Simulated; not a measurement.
The numbers below are computed, except where a source is named.
The mendelevium ion Md+, 100 electrons, occupied as [Hg] 5f13 6p5 7s1 6f1 (not the ground configuration). Code: a radial shooting solver on a logarithmic mesh with Libxc functionals. Model: scalar-relativistic Kohn-Sham, exchange-only r2SCAN, spin-polarised, spherical densities, finite nucleus; open shells are filled with parallel spins first (spin-orbit coupling, left out, can overturn this in heavy ions); meta-GGA in the generalised Kohn-Sham scheme; Fermi nuclear charge, rms radius 5.89 fm (estimated from 0.836 A^(1/3) + 0.57 fm).

Unscreened Slater integrals over Kohn-Sham orbitals (eV). They are taken over the spin-up orbitals. Empty in this configuration: 6d.

integral      value
F0(6f,6f)    2.8583
F2(6f,6f)    1.5300
F4(6f,6f)    1.0044
F6(6f,6f)   0.73688
F0(6f,7s)    3.6098
G3(6f,7s)   0.35807
F0(6f,5f)    3.6815
F2(6f,5f)   0.17036
F4(6f,5f)  0.039407
F6(6f,5f)  0.021123
G0(6f,5f)  0.029290
G2(6f,5f)  0.028592
G4(6f,5f)  0.021088
G6(6f,5f)  0.016122
F0(6f,6p)    3.6661
F2(6f,6p)   0.29539
G2(6f,6p)  0.021103
G4(6f,6p)  0.016894
F0(6f,6d)    3.6341
F2(6f,6d)   0.68723
F4(6f,6d)   0.27722
G1(6f,6d)   0.32990
G3(6f,6d)   0.20095
G5(6f,6d)   0.14104
F0(7s,7s)    7.7338
F0(7s,5f)    9.7670
G3(7s,5f)   0.54632
F0(7s,6p)    9.3933
G1(7s,6p)    1.0352
F0(7s,6d)    8.4278
G2(7s,6d)    3.3960
F0(5f,5f)    23.478
F2(5f,5f)    11.552
F4(5f,5f)    7.5208
F6(5f,5f)    5.5163
F0(5f,6p)    18.052
F2(5f,6p)    7.7333
G2(5f,6p)    4.8867
G4(5f,6p)    3.6175
F0(5f,6d)    12.224
F2(5f,6d)    3.5712
F4(5f,6d)    1.8116
G1(5f,6d)    1.8691
G3(5f,6d)    1.4080
G5(5f,6d)    1.0611
F0(6p,6p)    15.806
F2(6p,6p)    8.6283
F0(6p,6d)    11.576
F2(6p,6d)    5.2215
G1(6p,6d)    5.5528
G3(6p,6d)    3.4498
F0(6d,6d)    9.6712
F2(6d,6d)    5.0284
F4(6d,6d)    3.3013

Derived for the open shells (J is the average intra-shell exchange parameter used in DFT+U). 5f: F4/F2 = 0.651, F6/F2 = 0.478, J = (286 F2 + 195 F4 + 250 F6)/6435 = 0.9556 eV. 6p: J = F2/5 = 1.726 eV. 6f: F4/F2 = 0.656, F6/F2 = 0.482, J = (286 F2 + 195 F4 + 250 F6)/6435 = 0.1271 eV.

The run behind this took 0.39 s of wall time on one thread (processor not recorded).
